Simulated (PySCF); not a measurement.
Question: What does the PBE0-D3(BJ)/def2-SVP structure of In(OMe2)Cl3, `C[O](C)->[In]([Cl])([Cl])[Cl]` look like in three dimensions?

Answer: 
Z-matrix in Å and degrees, rows numbered from 1:
```
In
O   1  2.2629
C   2  1.4210  1  116.64
C   2  1.4201  1  116.42  3  -140.44
H   3  1.0976  2  106.93  1    41.73
H   3  1.1023  2  110.55  1   -77.88
H   3  1.1009  2  109.49  1   160.56
H   4  1.1023  2  110.57  1    78.60
H   4  1.1010  2  109.52  1  -159.83
H   4  1.0977  2  106.93  1   -41.08
Cl  1  2.3407  2   98.95  3  -170.80
Cl  1  2.3431  2   94.50  3    70.13
Cl  1  2.3385  2   97.36  3   -46.69
```

In1 (indium bonded to 3 Cl and O) has angles from 94.5° to 122.0°. Of the pairs four or more bonds apart, H5···Cl13 is among the closest relative to their van der Waals radii: 2.84 Å, 96 % of the sum of Bondi's values. O2 (oxygen bonded to 2 C and In) is pyramidal (angles 116.6°, 116.4° and 114.7°, sum 347.7°, 0.33 Å off the plane of its three neighbours).

Level of theory: PBE0-D3(BJ)/def2-SVP geometry optimisation, gas phase, def2 core potentials past Kr in PySCF.

Whether it is a minimum is left open (no frequencies). The optimiser warned: forces and energy converged, displacements not (flat surface).

The run took 3.4 min of wall time on one thread, AMD EPYC 9R45 (x86_64), shared host with 96 logical CPUs at a one-minute load of 28, and the process peaked at 0.64 GiB of memory. These figures are those of the optimisation.
